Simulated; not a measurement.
Harmonic frequencies (cm⁻¹) at PBE0-D4/def2-TZVP from the program: 62, 86, 125, 175, 269, 446, 717, 965, 980, 1350, 1473, 1477, 3069, 3157, 3164.

Each molecule was computed in one conformer, which needn't be the lowest.

**Question.** Which molecule is it?
A. `[SiH3][O][ZnH]`
B. `C[S][Zn][Br]`
C. `C[O][Zn][Cl]`
D. `C[S][Zn][Cl]`

**Answer.** B.

Wall-clock times of runs on species here: PBE0-D4/def2-TZVP vibrational analysis (4 runs), 38 to 73 s each. They ran on 4 threads of various AMD EPYC and Intel Xeon processors (where recorded). Some shared hosts; development build.
